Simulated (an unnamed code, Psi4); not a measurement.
Species: sulfur difluoride, SF₂, net charge 0, singlet state. SMILES: FSF
Geometry: optimised at B3LYP-D3(BJ)/def2-TZVP (unnamed code).

B3LYP/STO-3G beside other levels, property by property. Set-up: no spin-orbit coupling; six Cartesian d functions in 6-31G* and its kin unless marked 5d; open shells spin-unrestricted; frozen cores in correlated levels; non-relativistic; each state is the SCF solution reached for its charge and spin; 6-311+G** with 5d, 6d on Na to Ar in the unnamed code; no dispersion term unless named; atomisation electronic, to ground-state atoms. Basis-set limits of correlation are two-point, X^-3; Hartree-Fock from the larger set. [CCSD(T)-MP2]/basis is that difference in the basis named. First-principles rows: single points at B3LYP-D3(BJ) geometries (unnamed code), with unscaled harmonic terms from B3LYP/6-31G* at its own minima, enthalpies of formation by atomisation with measured atoms. Levels can end on unlike triplets.

Measured values: NIST CCCBDB, as tabulated in the package chemicals; dipoles are vibrational averages. Coupled cluster (unnamed code) is a level with limits of its own, used here on species with T1 under 0.025 (0.045 for open shells) and stable references: (a) RI-MP2/CBS(aug-cc-pV(T+d)Z,aug-cc-pV(Q+d)Z)+[CCSD(T)-MP2]/aug-cc-pV(T+d)Z; (b) CCSD(T)/CBS(cc-pV(T+d)Z,cc-pV(Q+d)Z).

```
property                                                              B3LYP/STO-3G (unnamed code)  PBE/6-31G* (unnamed code)  B3LYP/6-311+G** (unnamed code)  wB97X-D/6-31G* (Psi4)            to compare with
--------------------------------------------------------------------  ---------------------  -------------------  ------------------------  ---------------------  -------------------------
size of the dipole moment (D)                                                          0.46                 0.97                      1.52                   1.27              1.05 measured
atomisation energy (kcal/mol)                                                         154.8                184.2                     153.2                  164.8  175.5 coupled cluster (b)
enthalpy of formation at 298 K (kcal/mol)                                             -49.8                -79.3                     -48.2                  -59.8  -70.6 coupled cluster (b)
F-S bond dissociation enthalpy at 298 K, to F atom + F[S] (kcal/mol)                   68.2                 92.7                      76.6                   83.9   90.8 coupled cluster (b)
vertical ionisation energy to the doublet (eV)                                         6.66                 9.65                     10.57                  10.14  10.46 coupled cluster (a)
vertical triplet-singlet gap, E(triplet) - E(singlet) (eV)                             4.51                 2.53                      2.67                   2.83   2.75 coupled cluster (a)
```

As the rows show:
- size of the dipole moment: B3LYP/STO-3G lies 0.59 D below the measured value.
- atomisation energy: B3LYP/STO-3G lies 20.7 kcal/mol below coupled cluster.
- enthalpy of formation at 298 K: B3LYP/STO-3G lies 20.8 kcal/mol above coupled cluster.
- F-S bond dissociation enthalpy at 298 K, to F atom + F[S]: B3LYP/STO-3G lies 22.6 kcal/mol below coupled cluster.
- vertical ionisation energy to the doublet: B3LYP/STO-3G lies 3.80 eV below coupled cluster.
- vertical triplet-singlet gap, E(triplet) - E(singlet): B3LYP/STO-3G lies 1.76 eV above coupled cluster.

The properties are those with a value to compare with, at most eight drawn at random. No case is left out for the size of its miss. Left out are saddle points of the reference geometry, anions that the best level run finds unbound, excited spin states, species near biochemistry, cases with under five habitual levels, runs that failed or whose electronic state is in doubt, and table entries that another table contradicts.
